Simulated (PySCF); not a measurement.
Species: C2H8N2Si.
SMILES with atom numbers: `[CH2:1]1[CH2:2][NH:3][SiH2:4][NH:5]1`

Structure used (PBE0-D3(BJ)/def2-SVP), in Å, numbered top down from 1:
```
atom  x, y, z in Å
C1    -1.225    0.049   -0.264
C2    -0.394   -1.187    0.084
N3     0.991   -0.823   -0.163
Si4    1.238    0.872    0.132
N5    -0.469    1.192    0.222
H6    -1.391    0.079   -1.361
H7    -2.217   -0.015    0.216
H8    -0.707   -2.041   -0.542
H9    -0.583   -1.467    1.141
H10    1.676   -1.541    0.036
H11    1.989    1.553   -0.976
H12    1.967    1.233    1.393
H13   -0.885    2.097    0.047
```

Probes without a nucleus sit at each ring's centroid and 1 Å off its mean plane on both sides; NICS is minus the shielding there, NICSzz its component along the normal. Level: GIAO PBE0/pcSseg-1 (PySCF, non-relativistic, gas phase) on the PBE0-D3(BJ)/def2-SVP geometry, one conformer.

Ring bond lengths (Å), with Mayer bond orders in brackets: C1–C2 1.528 (1.03), C2–N3 1.454 (0.96), N3–Si4 1.738 (0.98), Si4–N5 1.739 (0.98), N5–C1 1.454 (0.96).

What do the NICS probes read (ppm)?

| ring | type | NICS(0) | NICS(1), two faces | NICS(1)zz, two faces | rms pucker (Å) | centre to ring atoms, mean (Å) |
| --- | --- | --- | --- | --- | --- | --- |
| C1–C2–N3–Si4–N5 | 5-membered ring with 2 N and Si; formal bonds all single | -8.0 | -2.9 / -2.9 | -3.9 / -3.9 | 0.16 | 1.33 |

What can be read from them?

- C1–C2–N3–Si4–N5: mean NICS(1)zz -3.9 ppm, shielded. C1, C2, Si4 have four or more neighbours; no verdict on aromaticity is drawn. NICS(0) lies 5 ppm below the mean NICS(1).

Give the inner angles of the rings and the Hirshfeld charges of the ring atoms.

- C1–C2–N3–Si4–N5: C1 106.1° (-0.026 e), C2 106.1° (-0.026 e), N3 110.5° (-0.255 e), Si4 92.8° (+0.392 e), N5 110.4° (-0.256 e); sum 525.9° against 540° for a flat convex ring.

What are the shieldings of the ring atoms and their hydrogens in the same run (means over atoms taken as equivalent)?

```
   atoms                   environment  σ isotropic (ppm)  principal values of the symmetric part, first atom (ppm)
 C1 (×2)  sp3 carbon bound to nitrogen              137.5                                       120.8, 132.4, 159.3
 N3 (×2)        silicon-bound nitrogen              246.9                                       195.1, 236.1, 310.0
     Si4                  SiH2 silicon              375.8                                       342.3, 361.5, 423.5
 H6 (×4)            methylene hydrogen              28.14                                          22.8, 26.1, 35.4
H10 (×2)                  N–H hydrogen              31.48                                          22.5, 28.0, 44.0
H11 (×2)                 Si–H hydrogen              26.05                                          22.8, 23.4, 32.0
```

How do the values depend on the level or the medium?

```json
{"level": "PBE0/pcSseg-1, gas", "NICS(0), C1–C2–N3–Si4–N5": "-8.0", "mean NICS(1)zz, C1–C2–N3–Si4–N5": "-3.9"}
{"level": "PBE0/pcSseg-2, gas", "NICS(0), C1–C2–N3–Si4–N5": "-8.0", "mean NICS(1)zz, C1–C2–N3–Si4–N5": "-3.6"}
```

The geometry is the same throughout.

Hardware: Arm Neoverse V2, one thread (shared host). Cost: 10 s. This is the whole shielding run at PBE0/pcSseg-1, SCF included.
